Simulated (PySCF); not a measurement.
Structure problem from calculated spectra and properties.

Formula: C5H11N3Si.

| Quantity | Value |
| --- | --- |
| 13C NMR | chemical shifts (computed TMS as zero) by class: 154.5 (1 C), 146.6 (1 C), 15.1 (1 C), 0.1 (2 C) ppm [GIAO PBE0/pcSseg-1] |
| Rotational structure | rotational constants A, B, C: 2.177, 0.993, 0.883 GHz [GFN2-xTB] |
| Dipole | 6.31 D [PBE0/pcSseg-1] |
| NMR, other nuclei | isotropic shieldings of nuclei other than C and H, by class: -101 (1 N), -94 (1 N), 76 (1 N), 361 (1 Si) ppm [GIAO PBE0/pcSseg-1] |
| 1H NMR | chemical shifts (computed TMS as zero) by class: 7.75 (1 H), 5.36 (1 H), 2.56 (3 H), 0.43 (6 H) ppm [GIAO PBE0/pcSseg-1] |

Electronic properties: PySCF, gas phase, density fitting. Levels stand in brackets. Isolated species at its GFN2-xTB geometry (one conformer only). NMR values are class means; diastereotopic atoms form classes of their own.

Q: Give a SMILES that accounts for the data.

A: Numbering: `[CH3:1][c:2]1[n:3][n:4][cH:5][n:6]1[SiH:7]([CH3:8])[CH3:9]`. Its formula, C5H11N3Si, gives 3 degrees of unsaturation: 1 ring and 2 π bonds in the structure found (Kekulé form). 5 carbons fall into 4 classes; from least to most shielded: substituted aromatic carbon [C2] (154.5 ppm), aromatic CH next to a ring nitrogen [C5] (146.6 ppm), benzylic-type carbon [C1] (15.1 ppm), Si-methyl carbon [C8/C9] (0.1 ppm, 2 C). Hydrogen classes from least to most shielded: 1 H on an aromatic CH next to a ring nitrogen, C5 (7.75 ppm), 1 H on an SiH silicon, Si7 (5.36 ppm), 3 H on a benzylic-type carbon, C1 (2.56 ppm, a mean of values up to 0.8 ppm apart in this geometry), 6 H on 2 Si-methyl carbons, C8/C9 (0.43 ppm). The other shieldings belong to: -101 ppm, pyridine-type nitrogen [N4]; -94 ppm, pyridine-type nitrogen [N3]; 76 ppm, pyrrole-type nitrogen [N6]; 361 ppm, SiH silicon [Si7]. The optimised geometry has point group Cs and is an asymmetric top. Structure: `c1(n([SiH](C)C)cnn1)C`. Computed isomers that give other values at the same levels: `Cc1ncnn1[SiH](C)C` (13C chemical shifts (computed TMS as zero) by class: 162.7 (1 C), 158.1 (1 C), 15.6 (1 C), -0.9 (2 C) ppm); `CC(C)n1ncc([SiH3])n1` (13C chemical shifts (computed TMS as zero) by class: 147.6 (1 C), 137.4 (1 C), 57.9 (1 C), 25.4 (2 C) ppm); `CCCn1nncc1[SiH3]` (13C chemical shifts (computed TMS as zero) by class: 147.9 (1 C), 127.6 (1 C), 54.1 (1 C), 31.1 (1 C), 13.4 (1 C) ppm). The assignments are read from this structure; whether some other isomer fits the data as well wasn't checked.

The values belong to the conformer `[CH3:1][c:2]1[n:3][n:4][cH:5][n:6]1[SiH:7]([CH3:8])[CH3:9]`: C5–N6–Si7–C8 60°.

Time and hardware: 4 timed runs behind this (PBE0/pcSseg-1 NMR shielding; inputs of 20 atoms) took 42 s to 2.4 min of wall time each, on one thread of Arm Neoverse V2 (where recorded). Some hosts were shared with other jobs, which can slow a run.
